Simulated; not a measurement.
Question: Species: At XLVII. Configuration: [Kr] 4d3 (the NIST ground configuration). All-electron calculation, non-relativistic Kohn-Sham, LB94 model potential, spin-polarised, spherical densities, point nucleus; open shells are filled with parallel spins first (spin-orbit coupling, left out, can overturn this in heavy ions); relativity is left out, which matters for an element this heavy. Program: a radial shooting solver on a logarithmic mesh with Libxc functionals. Some entries of the table are withheld. Estimate them.

orbital  occ.  eigenvalue (eV)  r(max) (bohr)
1s down     1        -87631.80        0.01182
1s up       1        -87631.58        0.01182
2s up       1        -16794.06        0.06403
2s down     1        -16792.07        0.06402
2p up       3        -16287.49        0.04960
2p down     3        -16286.47        0.04959
3s down     1        -5716.314         0.1730
3s up       1        -5715.817         0.1729
3p up       3        -5477.607         0.1623
3p down     3        -5477.320         0.1623
3d up       5        -5038.277         0.1267
3d down     5        -5036.085         0.1267
4s up       1        -2708.532         0.3601
4s down     1        -2701.225         0.3599
4p up       3        -2601.277            (1)
4p down     3        -2594.172            (2)
4d up       3              (3)         0.3368
4d down     0              (4)         0.3362
5s up       0        -1591.293            (5)
5s down     0        -1587.820            (6)
5p up       0        -1538.804         0.6350
5p down     0        -1535.461         0.6355

Answer: 
(1) 4p up r(max) (bohr): 0.3548
(2) 4p down r(max) (bohr): 0.3545
(3) 4d up eigenvalue (eV): -2410.783
(4) 4d down eigenvalue (eV): -2404.655
(5) 5s up r(max) (bohr): 0.6333
(6) 5s down r(max) (bohr): 0.6339

Timing: the calculation behind this took 0.26 s (wall time) on one thread (processor not recorded).
